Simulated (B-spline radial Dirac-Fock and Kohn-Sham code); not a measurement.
## Db⁺: N6-O45O45 lines in intermediate coupling

System: dubnium as Db⁺ in the configuration [Rn] 5f14 6d2 7s2 (predicted ground configuration).

Level of theory: relaxed Dirac-Fock hole states (ΔSCF) with Breit and QED corrections and a finite nucleus; an atomic code on a B-spline grid. The two-hole levels come from diagonalising the Coulomb interaction among the jj configurations; intensities are independent-particle Coulomb rates. Kinetic energies are from the vacuum level. No correlation. Open outer shells are spectators and are not coupled to the holes.

```csv
kinetic energy (eV),J,leading jj holes (weight),leading LS term (weight),intensity (%)
299.3,0,O4O4 (0.99),¹S0 (0.51),0.9
306.0,2,O4O4 (0.99),³F2 (0.60),21.0
322.9,4,O4O5 (0.99),¹G4 (0.86),50.6
323.4,1,O4O5 (1.00),³P1 (1.00),0.2
324.5,2,O4O5 (0.99),³P2 (0.51),2.8
327.1,3,O4O5 (1.00),³F3 (1.00),9.9
338.6,0,O5O5 (0.99),³P0 (0.51),0.2
343.9,2,O5O5 (1.00),¹D2 (0.49),8.5
346.2,4,O5O5 (0.99),³F4 (0.86),5.8
```

The strongest line, by its leading LS label ¹G4, lies at 322.9 eV. The mean weight of the leading component is 0.99 in jj and 0.71 in LS coupling, so jj labels describe these levels better.

Values without a named source are computed, but for edge energies of neutral atoms, which are taken from tables.
